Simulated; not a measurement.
The numbers below are computed, except where a source is named.
All-electron atom: Pa XXXVIII in [Kr] 4d10 4f8.

Code: a radial shooting solver on a logarithmic mesh with Libxc functionals. Model: scalar-relativistic Kohn-Sham, SCAN, spin-polarised, spherical densities, finite nucleus; open shells are filled with parallel spins first (spin-orbit coupling, left out, can overturn this in heavy ions); meta-GGA in the generalised Kohn-Sham scheme; Fermi nuclear charge, rms radius 5.6995 fm.

Energy parts (eV):
| part | energy |
|---|---|
| total | -719681.98 |
| kinetic | 844746.28 |
| electron-nucleus | -1743894.92 |
| Hartree | 190628.53 |
| exchange-correlation | -11161.87 |

Orbitals (lengths in bohr, moments of r in powers of bohr; r(max) is where P^2 peaks):
orbital,occ.,eigenvalue (eV),<1/r>,<r^4>,r(max),<r>
1s down,1,-114380.1,120.2,2.078e-07,0.008288,0.01388
1s up,1,-114380.0,120.2,2.078e-07,0.008288,0.01388
2s up,1,-22436.85,28.37,0.00002855,0.04909,0.05823
2s down,1,-22436.21,28.37,0.00002854,0.04909,0.05823
2p up,3,-18941.39,23.83,0.00002571,0.04183,0.05410
2p down,3,-18940.83,23.83,0.00002570,0.04183,0.05410
3s up,1,-6656.693,10.50,0.0009942,0.1386,0.1498
3s down,1,-6647.733,10.51,0.0009899,0.1386,0.1496
3p up,3,-5677.521,9.219,0.001171,0.1411,0.1536
3p down,3,-5667.408,9.234,0.001165,0.1409,0.1534
3d up,5,-4813.756,8.554,0.0008999,0.1154,0.1397
3d down,5,-4805.226,8.567,0.0008935,0.1153,0.1395
4s up,1,-2605.271,4.726,0.01782,0.3048,0.3162
4s down,1,-2589.592,4.711,0.01796,0.3050,0.3168
4p up,3,-2269.686,4.225,0.02317,0.3227,0.3356
4p down,3,-2255.018,4.210,0.02339,0.3230,0.3364
4d up,5,-1932.607,3.881,0.02628,0.3222,0.3410
4d down,5,-1917.592,3.865,0.02662,0.3227,0.3421
4f up,7,-1592.015,3.601,0.02309,0.2728,0.3230
4f down,1,-1574.239,3.589,0.02361,0.2732,0.3244

The highest occupied level is 4f down at -1574.2 eV. Summed over all electrons, <r^2> = 3.756 bohr^2, which gives a Langevin (diamagnetic) susceptibility term of -2.97 x 10^-6 cm^3/mol. The density falls to 0.001 e/bohr^3 at r = 1.03 bohr. The electron density at the nucleus is 6.286e+06 e/bohr^3 (large components only). Spin moment in Bohr magnetons: 6. The spin density at the nucleus is -127.0 e/bohr^3 (1s -0.1, 2s -35.9, 3s -279.5, 4s 188.5). For comparison, the ionisation energy in NIST's Atomic Spectra Database is 1600 eV (theoretical). In exact Kohn-Sham theory the highest level is minus the ionisation energy, but local and semilocal functionals leave it too shallow, through self-interaction and a potential that decays too fast; potentials with the right tail come closer.

Empty levels of this run are not shown, since the potential may be unsettled where no density lies.

Run time: the run behind this took 0.18 s (wall time) on one thread (processor not recorded).
